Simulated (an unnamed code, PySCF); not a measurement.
Energy difference R1 → P1, each structure at its B3LYP-D3(BJ)/def2-TZVP stationary point, reached from a drawn start; harmonic modes at that level show minima.
R1, BClGeH6O (SMILES B[O][GeH3].Cl) (charge 0, multiplicity 1):
```xyz
10

O      0.36665     0.07569    -0.03486
Ge    -1.40840    -0.10989     0.35218
H     -1.59263    -1.59459     0.67455
H     -2.14057     0.31186    -0.92385
H     -1.69807     0.80780     1.54597
B      1.26640     0.86135     0.59250
H      0.93185     1.54380     1.51959
H      2.39032     0.84623     0.18958
H      0.87300    -0.96652    -1.45143
Cl     1.01145    -1.77563    -2.46433
```
P1, BClGeH6O (SMILES BO.[Cl][GeH3]) (charge 0, multiplicity 1):
```csv
atom,x (Å),y (Å),z (Å)
Ge,-1.1281,-1.5496,1.1512
H,-1.5752,-2.7463,1.9981
H,-1.6390,-1.6292,-0.2875
H,-1.4322,-0.2114,1.8250
Cl,1.0604,-1.7061,1.0420
B,0.9674,1.9203,-1.3844
H,0.2628,2.7502,-1.8727
H,2.1578,1.9353,-1.5110
O,0.3635,0.9471,-0.6718
H,0.9625,0.2897,-0.2889
```

P less R. No zero-point or thermal terms; no spin–orbit coupling. One arrangement of each flexible species, with no search for the lowest. No counterpoise correction.

Frozen-core correlation throughout. In cc and def2 sets filled d and f shells under p-block atoms count as core.

Programs: unnamed code (Gaussian basis) for Hartree–Fock, density functionals and correlated methods; PySCF for the D3/D4 terms. Each number belongs to the level named beside it.

Total energies in hartree:

```json
[
 {"structure": "R1", "PBE/def2-TZVPPD": "-2640.346653", "B3LYP-D3(BJ)/def2-TZVPPD": "-2641.079058", "CCSD(T)/def2-TZVPPD": "-2638.777793"},
 {"structure": "P1", "PBE/def2-TZVPPD": "-2640.363850", "B3LYP-D3(BJ)/def2-TZVPPD": "-2641.094725", "CCSD(T)/def2-TZVPPD": "-2638.791917"}
]
```

Task: Work out the reaction energy at each level in meV (1 hartree = 27211.38625 meV), and say how far PBE/def2-TZVPPD lies from CCSD(T)/def2-TZVPPD.

Result: 
- PBE/def2-TZVPPD: (-2640.363850) − (-2640.346653) = -0.017197 hartree = -468.0 meV
- B3LYP-D3(BJ)/def2-TZVPPD: (-2641.094725) − (-2641.079058) = -0.015667 hartree = -426.3 meV
- CCSD(T)/def2-TZVPPD: (-2638.791917) − (-2638.777793) = -0.014124 hartree = -384.3 meV
PBE/def2-TZVPPD less CCSD(T)/def2-TZVPPD: -83.7 meV. CCSD(T)/def2-TZVPPD is the level counted from, the highest shown, and no exact or measured value.

The unnamed code is a first-principles code.
